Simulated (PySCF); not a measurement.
The aim was a calculation of C₂H₄O₂, triplet, at a GFN2-xTB geometry (a higher spin typed on purpose: for a closed-shell molecule this is an excited state) with CASSCF(8,7)/6-31G* (PySCF).

The PySCF input:
```python
from pyscf import gto, scf, mcscf
import numpy

mol = gto.M(
    atom='''
C    -1.405590   -0.232525    0.364882
O    -0.144288   -0.853895    0.156374
C     0.928287   -0.022528   -0.010889
O     0.984917    1.050550   -0.707067
H    -1.568620    0.542975   -0.388752
H    -2.146079   -1.026579    0.281317
H    -1.468363    0.216592    1.361907
H     1.321849    0.224088    1.027117
''',
    basis='6-31g*',
    charge=0,
    spin=2,
    verbose=4,
)

mf = scf.ROHF(mol)
mf.kernel()
mc = mcscf.CASSCF(mf, 7, 8)
mc.fix_spin_(ss=2.0)
mc.max_cycle_macro = 1
mc.kernel()
occ = numpy.linalg.eigvalsh(mc.fcisolver.make_rdm1(mc.ci, mc.ncas, mc.nelecas))[::-1]
ss = mc.fcisolver.spin_square(mc.ci, mc.ncas, mc.nelecas)[0]
print('natural occupations', occ.round(4), ' <S^2>', round(ss, 4))
```

What the program printed (banner, timings and long lists left out):

```
max_cycle_macro = 1
max_cycle_micro = 4
conv_tol = 1e-07
conv_tol_grad = None
orbital rotation max_stepsize = 0.02
orbital rotation threshold for CI restart = 0.01
augmented hessian ah_max_cycle = 30
augmented hessian ah_conv_tol = 1e-12
augmented hessian ah_linear dependence = 1e-14
augmented hessian ah_level shift = 1e-08
augmented hessian ah_start_tol = 2.5
augmented hessian ah_start_cycle = 3
augmented hessian ah_grad_trust_region = 3
kf_trust_region = 3
kf_interval = 4
ci_response_space = 4
ci_grad_trust_region = 3
with_dep4 0
natorb = False
canonicalization = True
sorting_mo_energy = False
ao2mo_level = 2
internal_rotation = False
******** <class 'pyscf.fci.addons.SpinPenaltyFCISolver'> ********
max. cycles = 50
conv_tol = 1e-08
davidson only = True
linear dependence = 1e-12
level shift = 0.001
max iter space = 12
nroots = 1
pspace_size = 400
spin = None
CASCI E = -227.649565811631  S^2 = 2.0000000
Set conv_tol_grad to 0.000316228
macro iter   1 (  7 JK    2 micro), CASSCF E = -227.650411744350  dE = -8.45932720e-04  S^2 = 2.0000000
               |grad[o]|=0.00307  |grad[c]|=0.00303  |ddm|=0.00828  |maxRot[o]|=0.0698
1-step CASSCF not converged,   1 macro (  7 JK   2 micro) steps
CASSCF canonicalization
Density matrix diagonal elements [1.99865428e+00 1.99941076e+00 1.99835475e+00 1.00053257e+00
 1.00019855e+00 9.31927220e-04 1.91716781e-03]
CASSCF energy = -227.650411744350
CASCI E = -227.650411744350  E(CI) = -13.1856561512300  S^2 = 2.0000000
natural occupations [1.9996e+00 1.9992e+00 1.9977e+00 1.0007e+00 1.0000e+00 2.0000e-03
 8.0000e-04]  <S^2> 2.0
```

Question: Find the mistake and give the fix.

Answer: max_cycle_macro is too small. The run doesn't converge: `1-step CASSCF not converged,   1 macro (  7 JK   2 micro) steps`. Mend: leave the default.
```diff
 mc.fix_spin_(ss=2.0)
-mc.max_cycle_macro = 1
 mc.kernel()
```
The mended run converges to -227.69911 Eh.
